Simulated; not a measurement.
Values are calculated unless marked as measured or tabulated.
Ts I, configuration [Rn] 5f14 6d8 7s2 7p5 7d2 (a chosen configuration; the ground configuration is not known). Code: a radial shooting solver on a logarithmic mesh with Libxc functionals. Model: scalar-relativistic Kohn-Sham, AM05, spin-unpolarised, spherical densities, point nucleus.

Radial electron density D(r) = 4 pi r^2 rho(r):

```
   r/bohr * D(r) (the largest magnitude, 249, reaches the edge; | marks zero)
0.0005084 |           *
0.0007172 |               *
 0.001004 |                    *
 0.001404 |                          *
 0.001981 |                                 *
 0.002772 |                                      *
  0.00391 |                                         *
 0.005471 |                                         *
 0.007718 |                                    *
   0.0108 |                                 *
  0.01511 |                                     *
  0.02132 |                                                 *
  0.02983 |                                                      *
  0.04208 |                                             *
  0.05888 |                                            *
   0.0824 |                                                      *
   0.1162 |                                           *
   0.1626 |                                       *
   0.2294 |                                       *
    0.321 |                    *
   0.4492 |                  *
   0.6337 |            *
   0.8867 |      *
    1.251 |   *
     1.75 | *
    2.469 |*
    3.455 *
    4.835 *
    6.819 *
    9.543 *
    13.46 *
    18.84 *
```

D(r) has 5 maxima, at r = 0.00430, 0.0284, 0.0851, 0.199, 0.453 bohr, and minima at 0.0111, 0.0510, 0.144, 0.374 bohr, inside which lie 1.76, 10.34, 30.26, 62.96 electrons.

Cost: the calculation behind this took 0.32 s of wall time on one thread (processor not recorded).
